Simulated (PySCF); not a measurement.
CH$_{10}$N$_{2}$Si$_{2}$ (SMILES N[SiH2]C[SiH2]N), singlet, geometry from GFN2-xTB, atoms displaced at random by about 0.03 Å a coordinate.

Here is a job for PySCF.
```python
from pyscf import gto, scf, dft

mol = gto.Mole()
mol.atom = '''
    Si    1.61903585   -0.46715812   -0.08773089
    N     2.93166933    0.55863811    0.11127075
    C     0.02136159    0.54832705    0.00200173
    Si   -1.62678891   -0.39056695    0.06020435
    N    -3.03507782    0.50122119    0.24139480
    H     1.78406896   -1.44248739    0.98871377
    H     1.54512677   -1.21570484   -1.36028611
    H     3.86848336    0.27204357    0.04974532
    H     2.93402642    1.50555493   -0.45667333
    H     0.00846782    1.29345831   -0.78365427
    H     0.06240508    1.13103938    0.87174492
    H    -1.56468740   -1.36132844    1.14473397
    H    -1.75254230   -1.06047559   -1.31133197
    H    -3.32025179    1.15450950   -0.53071234
    H    -3.14173832    0.91569715    1.15862865
'''
mol.basis = 'sto-3g'
mol.verbose = 4
mol.build()

mf = dft.RKS(mol)
mf.xc = 'pbe'
mf.kernel()
g = mf.nuc_grad_method()
grad = g.kernel()
```

**Question.** Estimate the dipole moment that PySCF with PBE/STO-3G, gradient returns for this input.

**Answer.** 1.83 D

**Question.** What total energy does PBE/STO-3G, gradient give?

**Answer.** -723.442032 Ha

**Question.** What Mulliken (on the basis functions themselves) charges in atom order does PBE/STO-3G, gradient give?

**Answer.** Si1 0.70, N2 -0.58, C3 -0.49, Si4 0.70, N5 -0.57, H6 -0.13, H7 -0.15, H8 0.18, H9 0.13, H10 0.06, H11 0.07, H12 -0.13, H13 -0.13, H14 0.16, H15 0.17
